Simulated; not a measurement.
U, 92 electrons, occupied as [Rn] 5f3 6d1 7s2 (the NIST ground configuration). All-electron calculation, scalar-relativistic Kohn-Sham, LDA (Slater exchange, VWN5 correlation), spin-polarised, spherical densities, finite nucleus; open shells are filled with parallel spins first (spin-orbit coupling, left out, can overturn this in heavy ions); Fermi nuclear charge, rms radius 5.8571 fm. Program: a radial shooting solver on a logarithmic mesh with Libxc functionals.

Radial electron density D(r) = 4 pi r^2 rho(r):

```
   r/bohr * D(r) (the largest magnitude, 181, reaches the edge; | marks zero)
 0.002325 |                 *
 0.002728 |                     *
 0.003201 |                        *
 0.003757 |                            *
 0.004409 |                               *
 0.005173 |                                  *
 0.006071 |                                     *
 0.007124 |                                       *
 0.008361 |                                       *
 0.009811 |                                       *
  0.01151 |                                      *
  0.01351 |                                    *
  0.01586 |                                   *
  0.01861 |                                   *
  0.02184 |                                     *
  0.02583 |                                         *
  0.03031 |                                               *
  0.03557 |                                                    *
  0.04174 |                                                      *
  0.04899 |                                                    *
  0.05749 |                                                *
  0.06746 |                                           *
  0.07917 |                                           *
   0.0929 |                                               *
    0.109 |                                                   *
   0.1279 |                                                   *
   0.1501 |                                            *
   0.1762 |                                   *
   0.2068 |                               *
   0.2426 |                                  *
   0.2847 |                                     *
   0.3368 |                                  *
   0.3953 |                         *
   0.4638 |                 *
   0.5443 |            *
   0.6388 |           *
   0.7496 |          *
   0.8797 |       *
    1.032 |     *
    1.211 |   *
    1.422 |  *
    1.668 |  *
    1.958 | *
    2.297 |*
    2.696 |*
    3.164 *
    3.713 *
    4.392 *
    5.154 *
    6.048 *
    7.098 *
    8.329 *
    9.775 *
    11.47 *
    13.46 *
```

D(r) has 4 maxima, at r = 0.00863, 0.0424, 0.118, 0.292 bohr, and minima at 0.0173, 0.0749, 0.208 bohr, inside which lie 1.84, 10.85, 30.07 electrons.

The calculation behind this needed 4.3 s (wall time) on one thread (processor not recorded).
